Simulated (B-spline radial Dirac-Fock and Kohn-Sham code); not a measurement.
# Sg⁹⁸⁺: eigenvalues, ΔSCF and the reference

System: the Sg⁹⁸⁺ ion in the configuration [He] 2s2 2p4 (predicted ground configuration).

The density-functional columns are spherical, spin-unpolarised Dirac-Kohn-Sham results without Breit or QED terms: −ε is minus the orbital energy of the initial state and ΔSCF the difference of two total energies. The reference in the last column comes from ΔSCF Dirac-Fock with Breit, self-energy and vacuum polarisation, finite nucleus, configuration average. All numbers are from a B-spline atomic structure program, in eV; a selection of levels is shown. For the 1s level of heavy atoms much of the gap between ΔSCF and the reference is the Breit and QED part, -1139.6 eV here; for other levels the error of the functional can be larger.

```
    level    LDA −ε  LDA ΔSCF  Dirac-Fock
   K (1s)  177903.2  178987.4    177803.7
  L1 (2s)   44350.1   44618.5     44491.7
L2,3 (2p)   38171.6   38451.2     38324.8
```

Values without a named source are computed, but for edge energies of neutral atoms, which are taken from tables.
